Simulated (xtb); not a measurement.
Here is a job for xtb.
```
$ xtb mol.xyz --gfn 0 --chrg 1 --uhf 0 --json

# file mol.xyz
3

Br    -1.63757191    -0.08958501     0.00510133
B     -0.01549352     0.82472876    -0.03127262
Br     1.63978527    -0.02823338    -0.00063381
```

Q: Predict the HOMO-LUMO gap from GFN0-xTB (xtb 6.7.1).

A: 2.55 eV

Q: Predict the total energy from GFN0-xTB.

A: -6.8738 Eh

Q: Predict the partial charges in atom order from GFN0-xTB.

A: Br1 0.21, B2 0.58, Br3 0.21
